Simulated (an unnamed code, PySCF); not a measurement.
Gas-phase reaction R1 + R2 → P1, each structure at its B3LYP-D3(BJ)/def2-TZVP stationary point, reached from a drawn start (curvature not checked).
R1, H6OSi2 (SMILES [SiH3]O[SiH3]) (charge 0, multiplicity 1):
```xyz
9

O     -0.0035    -0.1903    -0.4252
Si     1.5784    -0.0497    -0.0303
H      1.7540    -0.2138     1.4323
H      2.3367    -1.1000    -0.7427
H      2.0820     1.2834    -0.4329
Si    -1.5788     0.0217    -0.0359
H     -2.3807    -0.9984    -0.7446
H     -1.7658    -0.1261     1.4271
H     -2.0222     1.3733    -0.4476
```
P1, FH7OSi2 (SMILES F.[SiH3]O[SiH3]) (charge 0, multiplicity 1, Z-matrix in Å and degrees):
```
O
Si 1 1.6644
Si 1 1.6648 2 135.23
H 2 1.4735 1 106.99 3 179.78
H 3 1.4736 1 107.29 2 159.62
H 3 1.4780 5 110.78 1 -119.22
H 2 1.4788 4 110.99 1 -118.93
H 2 1.4793 4 110.85 7 -121.95
H 3 1.4799 5 110.96 6 -122.03
H 1 1.7316 2 112.73 4 3.24
F 10 0.9404 4 117.95 2 -176.22
```
R2: HF (SMILES F), charge 0, multiplicity 1.

P less R. No zero-point or thermal terms. One arrangement of each flexible species, with no search for the lowest. No counterpoise correction.

Frozen-core correlation throughout.

The values were computed with the unnamed code (Gaussian basis) for Hartree–Fock, density functionals and correlated methods; PySCF for the D3/D4 terms. Each number belongs to the level named beside it.

Problem. Estimate the reaction energy that CCSD/aug-cc-pV(D+d)Z returns for this input.

Solution. -330 meV

Problem. What is the computed reaction energy (r2SCAN-D4/def2-TZVPPD)?

Solution. -277 meV

Problem. What reaction energy does BHLYP/def2-TZVPPD give?

Solution. -209 meV

The unnamed code is a first-principles code.
